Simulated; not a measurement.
Results of a calculation; reference values are marked as such.
Sg+, configuration [Rn] 5f14 6d3 7s2.

Level of theory: Dirac Kohn-Sham, LDA (Slater exchange, Perdew-Wang correlation), spin-unpolarised, spherical densities, point nucleus; open shells fill j = l - 1/2 first (a radial shooting solver on a logarithmic mesh with Libxc functionals).

Energy parts (Ry):
| part | energy |
|---|---|
| total | -81616.2751 |
| kinetic | 111593.3455 |
| electron-nucleus | -221551.1447 |
| Hartree | 29561.5529 |
| exchange-correlation | -1220.0288 |

Orbitals (lengths in bohr, moments of r in powers of bohr; r(90%) holds 90 % of the orbital's charge):
orbital  occ.  eigenvalue (Ry)   <1/r>      <r>  r(90%)       <r^4>  small-component weight
1s1/2       2        -12188.18   165.6  0.01082  0.0205   8.697e-08                1.81e-01
2s1/2       2        -2412.362   43.40  0.04453  0.0715  0.00001087                4.39e-02
2p1/2       2        -2334.144   43.12  0.03521  0.0610   5.915e-06                4.40e-02
2p3/2       4        -1747.050   26.91  0.04758  0.0775  0.00001510                3.45e-02
3s1/2       2        -635.7954   15.36   0.1173   0.174   0.0003893                1.53e-02
3p1/2       2        -600.7653   15.20   0.1092   0.167   0.0003215                1.53e-02
3p3/2       4        -460.5540   10.88   0.1313   0.197   0.0006328                1.24e-02
3d3/2       4        -409.3019   10.78   0.1122   0.175   0.0003856                1.24e-02
3d5/2       6        -383.8257   10.07   0.1184   0.183   0.0004609                1.17e-02
4s1/2       2        -175.7193   6.551   0.2523   0.362    0.007438                5.86e-03
4p1/2       2        -159.4290   6.417   0.2488   0.361    0.007323                5.75e-03
4p3/2       4        -120.3659   4.939   0.2900   0.418     0.01322                4.65e-03
4d3/2       4        -95.89397   4.772   0.2822   0.417     0.01282                4.43e-03
4d5/2       6        -89.26295   4.519   0.2935   0.432     0.01487                4.20e-03
4f5/2       6        -57.01272   4.297   0.2739   0.419     0.01287                3.85e-03
4f7/2       8        -55.10940   4.202   0.2792   0.426     0.01379                3.75e-03
5s1/2       2        -43.11590   3.004   0.5051   0.712      0.1137                2.14e-03
5p1/2       2        -36.18189   2.882   0.5173   0.735      0.1283                2.02e-03
5p3/2       4        -25.46852   2.306   0.6019   0.854      0.2348                1.59e-03
5d3/2       4        -15.64287   2.093   0.6469   0.936      0.3355                1.35e-03
5d5/2       6        -14.09419   1.988   0.6743   0.976      0.3966                1.26e-03
5f5/2       6         -2.91872   1.541   0.8537    1.32       1.390                8.01e-04
5f7/2       8         -2.64637   1.497   0.8780    1.36       1.585                7.64e-04
6s1/2       2         -7.29252   1.274    1.081    1.53       2.424                5.59e-04
6p1/2       2         -5.06477   1.149    1.181    1.69       3.606                4.65e-04
6p3/2       4         -3.20431  0.9012    1.442    2.08       8.213                3.11e-04
6d3/2       3         -0.93003  0.6147    2.092    3.21       46.03                1.42e-04
6d5/2       0         -0.81462  0.5692    2.249    3.46       62.07                1.22e-04
7s1/2       2         -1.04797  0.4534    2.795    4.04       114.3                7.99e-05

The highest occupied level is 6d3/2 at -12.654 eV. Summed over all electrons, <r^2> = 71.45 bohr^2, which gives a Langevin (diamagnetic) susceptibility term of -56.6 x 10^-6 cm^3/mol. The density falls to 0.001 e/bohr^3 at r = 4.42 bohr.

Run time: the run behind this took 0.26 s (wall time) on one thread (processor not recorded).
